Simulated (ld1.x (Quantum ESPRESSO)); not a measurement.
## carbon: ultrasoft pseudisation with Wu–Cohen, non-relativistic reference atom.

C, ultrasoft, made with ld1.x (Quantum ESPRESSO) 7.5 (Wu–Cohen, non-relativistic). Core [He], reference 2s2 2p2. Waves: 2s (bound): rcut 0.85, rcutus 1.20 bohr; 2s channel at -0.4 Ry: rcut 0.85, rcutus 1.20 bohr; 2p (bound): rcut 2.45, rcutus 2.80 bohr; 2p channel at 1.15 Ry: rcut 2.45, rcutus 2.80 bohr; 3d channel at -0.1 Ry: rcut 2.40, rcutus 2.60 bohr; 3d channel at 0.5 Ry: rcut 2.40, rcutus 2.60 bohr. Local part: all-electron potential smoothed inside 1.70 bohr (lloc = -1). Core correction: a·sin(br)/r model core inside 1.25 bohr. Augmentation charge: built from norm-conserving waves at rcut, not smoothed further.

What the tests gave:

| Item | Value |
| --- | --- |
| Largest excitation error | +1114 meV (all-electron minus pseudo) for 2s1 2p0, out of 7 test configurations |
| Lowest eigenvalue of the overlap operator | -0.61 (d channel); it is negative, so in a basis up to 400 Ry S is not positive definite and the file is unfit for use |

A Bessel basis up to 400 Ry misses an occupied level by 0.42 Ry, so cutoffs and ghosts were not judged. Its overlap operator is not positive definite in a basis up to 400 Ry (lowest eigenvalue d -0.61), so the file is unfit for use: the generalised eigenproblem breaks down once the basis is large enough, and its test numbers describe a broken file.

Generation and tests took about 0.98 s on one core of a shared server CPU.
